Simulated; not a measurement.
One start relaxed at several levels (unnamed code in def2-TZVP with def2 ECPs; no orbitals frozen; the program runs unrestricted): IrH4, multiplicity 2.

```xyz
5

Ir    -0.0062    -0.0081     0.0586
H      1.7334     0.0053    -0.0793
H     -0.0004     1.7022     0.0044
H     -1.7443     0.0177    -0.0500
H      0.0175    -1.7170     0.0663
```
Charge 0, spin multiplicity 2.

CCSD(T) started from a stationary point reached with PBE0/def2-TZVP with def2 ECPs. Bonds are judged by distance (1.2 times the sum of covalent radii, 1.32 for bridging hydrogen, 1.5 where pieces are held stiffly; atoms across a flat four-ring of two O, N, S or halogen bridges, and doubly bridged s-block atoms, are not joined).

The multiplicity alone is fixed; the levels may sit in different spatial states.

```csv
level,first stationary point,lowering from it (kcal/mol),final structure,point group,Ir–H bonds (Å),lowest mode (cm⁻¹),"rough cost (core-s, shared machine)"
PBE,minimum,0.0,"same bonds, four-coordinate with largest angles of 139° and 96°",C2v,1.537 to 1.623,301,30
r2SCAN,minimum,0.0,"same bonds, four-coordinate with largest angles of 139° and 96°",C2v,1.527 to 1.611,282,60
B3LYP (VWN5),minimum,0.0,"same bonds, four-coordinate with largest angles of 140° and 96°",C2v,1.535 to 1.622,313,40
PBE0,minimum,0.0,"same bonds, four-coordinate with largest angles of 138° and 95°",C2v,1.525 to 1.609,293,50
CCSD(T),minimum,0.0,"same bonds, four-coordinate with largest angles of 139° and 96°",C2v,1.530 to 1.606,324,500 (from a pre-relaxed start)
```

No other multiplicity that converged ends lower. Spin–orbit coupling is left out, which matters for heavy atoms.
PBE, B3LYP (VWN5), PBE0: At the end point <S²> = 0.75.
r2SCAN: At the end point <S²> = 0.76.
CCSD(T): At the end point <S²> of the reference = 0.77.
CCSD(T): Frozen orbitals beyond the core potentials: 0.
